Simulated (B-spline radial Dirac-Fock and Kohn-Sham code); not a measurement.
# Compton profile of Am³⁺

System: the Am³⁺ ion, configuration [Rn] 5f4 6d2 (not the ground configuration).

Calculated with a radial atomic solver, using the impulse approximation on Dirac-Fock densities. pz is in atomic units of momentum; subshell profiles are per electron, for a selection of subshells; open shells are spread over both j values by their weights.

```tsv
pz	J total	J 5d3/2	J 5d5/2	J 6d3/2	J 6d5/2
0	9.921	0.133	0.137	0.384	0.397
0.14	9.892	0.133	0.137	0.384	0.397
0.2	9.861	0.133	0.137	0.383	0.397
0.28	9.799	0.133	0.137	0.383	0.396
0.39	9.671	0.133	0.137	0.381	0.394
0.55	9.380	0.133	0.137	0.371	0.382
0.77	8.766	0.133	0.137	0.331	0.336
1.1	7.584	0.132	0.136	0.222	0.216
1.5	6.337	0.129	0.133	0.0967	0.0879
2.1	5.250	0.117	0.119	0.0197	0.0168
3	4.123	0.0815	0.0796	0.00853	0.00867
4.2	2.914	0.0335	0.0306	0.00577	0.00526
5.9	2.122	0.00767	0.00715	0.00122	0.00103
8.4	1.472	0.00554	0.00555	0.000603	0.000596
12	0.8396	0.00222	0.00196	0.000270	0.000233
16	0.5020	0.000524	0.000489	6.10e-05	5.46e-05
23	0.2423	0.000384	0.000385	4.25e-05	4.16e-05
33	0.1048	0.000165	0.000147	1.86e-05	1.61e-05
46	0.04404	3.39e-05	2.70e-05	3.83e-06	2.97e-06
64	0.01774	4.33e-06	3.01e-06	< 1e-6	< 1e-6
```

J(0) = 9.921. The 6p3/2 subshell gives the largest part, 16 %.

Mean momentum ⟨p⟩ by subshell (a.u.): 1s1/2 119, 2s1/2 42.1, 2p1/2 54.4, 2p3/2 42.9, 3s1/2 20.7, 3p1/2 24.7, 3p3/2 21.2, 3d3/2 25.5, 3d5/2 24.5, 4s1/2 11.1, 4p1/2 12.5, 4p3/2 11.1, 4d3/2 12.5, 4d5/2 12.1, 4f5/2 13.3, 4f7/2 13.1, 5s1/2 5.63, 5p1/2 6.07, 5p3/2 5.41, 5d3/2 5.53, 5d5/2 5.34, 5f5/2 4.43, 5f7/2 4.34, 6s1/2 2.48, 6p1/2 2.55, 6p3/2 2.21, 6d3/2 1.85, 6d5/2 1.78.
